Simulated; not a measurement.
Reactions of `O[SiH](F)C[SiH](O)Cl`.

Calculated with an electronic-structure code (gas phase, PBE0-D4/def2-TZVP geometries, no zero-point term in ΔE). CBS: MP2 limit from def2 TZ/QZ plus the TZ coupled-cluster correction, frozen cores. This one scheme is used for every species. One conformer a species, not always the lowest.

```
                                                                                            reaction  MP2/CBS(def2) (kcal/mol)  CCSD/CBS(def2) (kcal/mol)
                        `O[Si@H](Cl)C[Si@@H](O)F` + acetic acid → `O[SiH](O)C[SiH](O)F` + `CC(=O)Cl`                       5.4                        6.8
                  `O[Si@H](Cl)C[Si@@H](O)F` + `O[SiH](O)CF` → `O[SiH](O)C[SiH](O)F` + `O[SiH](Cl)CF`                      -3.2                       -3.0
                `O[Si@H](Cl)C[Si@@H](O)F` + `N[SiH](O)F` → `O[Si@@H](F)N[Si@@H](O)F` + `C[SiH](O)Cl`                     -14.9                      -15.3
                 `O[Si@H](Cl)C[Si@@H](O)F` + `C[SiH](N)O` → `C[Si@H](O)N[Si@@H](O)F` + `C[SiH](O)Cl`                     -16.5                      -16.8
             `O[Si@H](Cl)C[Si@@H](O)F` + `C=C[SiH](C)O` → `C=C[Si@H](O)[Si@@H](O)Cl` + `CC[SiH](O)F`                      25.0                       23.1
                `O[Si@H](Cl)C[Si@@H](O)F` + `O[SiH](O)CCl` → `O[SiH](O)C[SiH](O)Cl` + `O[SiH](F)CCl`                      -3.6                       -3.0
                  `O[Si@H](Cl)C[Si@@H](O)F` + `N[SiH](O)F` → `O[Si@H](F)N[Si@H](O)Cl` + `C[SiH](O)F`                     -14.5                      -14.7
`O[Si@H](Cl)C[Si@@H](O)F` + `C[SiH2][Al]([F])[F]` → `O[Si@H](F)C[Si@H](O)F` + `C[SiH2][Al]([F])[Cl]`                      -6.1                       -7.1
```

(1) Give the CCSD(T)/CBS values in the same order. (Best estimate.)

Largest T1 diagnostic: 0.015, for `CC(=O)O`.

Results:

(1) Computed: 5.8, -3.3, -14.9, -16.4, 23.2, -3.5, -14.5, -6.9 kcal/mol.

Wall times of runs on species here (7 to 15 atoms): PBE0-D4/def2-TZVP relaxation (22 runs), 10 to 84 s each on 2 to 4 threads, plus one NVIDIA H100 GPU for 8 of the runs; PBE0-D4/def2-TZVP vibrational analysis (9 runs), 40 s to 5.1 min each on 2 to 4 threads. They ran on AMD EPYC 7R13 or Arm Neoverse V1 (where recorded). Some hosts and some GPUs were shared with other jobs. The program was a development build.
